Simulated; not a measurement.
Species: Rn+. Configuration: [Hg] 6p5 (the NIST ground configuration).

Method: scalar-relativistic Kohn-Sham, LDA (Slater exchange, Perdew-Wang correlation), spin-polarised, spherical densities, point nucleus; open shells are filled with parallel spins first (spin-orbit coupling, left out, can overturn this in heavy ions); computed with a radial shooting solver on a logarithmic mesh with Libxc functionals.

Energy parts (hartree):
total: -23543.9303
kinetic: 27014.0609
electron-nucleus: -59072.7440
Hartree: 8921.8520
exchange-correlation: -407.0993

Orbitals (lengths in bohr, moments of r in powers of bohr; r(90%) holds 90 % of the orbital's charge):
orbital	occ.	eigenvalue (hartree)	r(90%)	<r^4>
1s up	1	-3623.000	0.0277	2.781e-07
1s down	1	-3623.000	0.0277	2.781e-07
2s up	1	-660.0635	0.0985	0.00003934
2s down	1	-660.0630	0.0985	0.00003934
2p up	3	-559.7375	0.0948	0.00003378
2p down	3	-559.7369	0.0948	0.00003378
3s up	1	-162.1305	0.240	0.001401
3s down	1	-162.1300	0.240	0.001401
3p up	3	-133.7785	0.248	0.001601
3p down	3	-133.7779	0.248	0.001601
3d up	5	-106.6340	0.233	0.001229
3d down	5	-106.6335	0.233	0.001229
4s up	1	-38.88665	0.511	0.02962
4s down	1	-38.88577	0.511	0.02962
4p up	3	-29.60588	0.552	0.04026
4p down	3	-29.60492	0.552	0.04026
4d up	5	-19.42657	0.592	0.05241
4d down	5	-19.42553	0.592	0.05240
4f up	7	-8.32360	0.639	0.07194
4f down	7	-8.32247	0.639	0.07192
5s up	1	-7.76516	1.09	0.6185
5s down	1	-7.76278	1.09	0.6181
5p up	3	-5.04590	1.25	1.058
5p down	3	-5.04320	1.25	1.056
5d up	5	-2.05178	1.59	2.804
5d down	5	-2.04660	1.59	2.777
6s up	1	-1.15122	2.63	20.97
6s down	1	-1.13291	2.63	20.93
6p up	3	-0.60283	3.43	59.25
6p down	2	-0.58320	3.45	60.85
7s up	0	-0.21417	6.76	902.7
7s down	0	-0.20864	6.86	955.4
5f up	0	-0.03422	22.3	99520
5f down	0	-0.03389	22.8	107600

The highest occupied level is 6p down at -15.870 eV. Summed over all electrons, <r^2> = 64.72 bohr^2, which gives a Langevin (diamagnetic) susceptibility term of -51.3 x 10^-6 cm^3/mol. Spin moment in Bohr magnetons: 1. The density falls to 0.001 e/bohr^3 at r = 4.27 bohr.

The run behind this needed 0.34 s (wall time) on one thread (processor not recorded).
